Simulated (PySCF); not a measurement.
Ionisation energy of Mt⁶⁵⁺ by level of theory

Mt⁶⁵⁺ [Kr] 4d8 (3F) → Mt⁶⁶⁺ [Kr] 4d7 (4F), as a difference of total energies. Computed with PySCF 2.14 in an uncontracted even-tempered set (17 s from 11 bohr⁻², ratio 2.5; 14 p from 14 bohr⁻², ratio 2.5; 8 d from 14 bohr⁻², ratio 2.5; 4 f from 65 bohr⁻², ratio 2.7; 3 g from 98 bohr⁻², ratio 2.7), with scalar relativity by spin-free X2C-1e. Correlated levels: outer shells: [Ar] 3d10 frozen; virtual orbitals above 40 to 60 times the deepest correlated orbital energy dropped. The calculations carry no spin-orbit coupling.

```csv
method,ionisation energy (eV)
UHF,4697.4
LDA,4699.4
PBE,4699.5
PBE0,4699.6
r2SCAN,4700.2
TPSS,4699.0
PW91,4699.9
MP2 (outer shells),4697.9
SCS-MP2 (outer shells),4697.9
```

Spin-orbit coupling is strong in these open shells (close to jj coupling). The scalar numbers leave it out and a first-order estimate fails, so it can dominate the gap to the real levels.

Breit and QED terms and the two-electron picture change are absent.

For comparison: 4640 ± 30 eV (theoretical estimate listed by NIST; NIST Atomic Spectra Database, ionization energies).
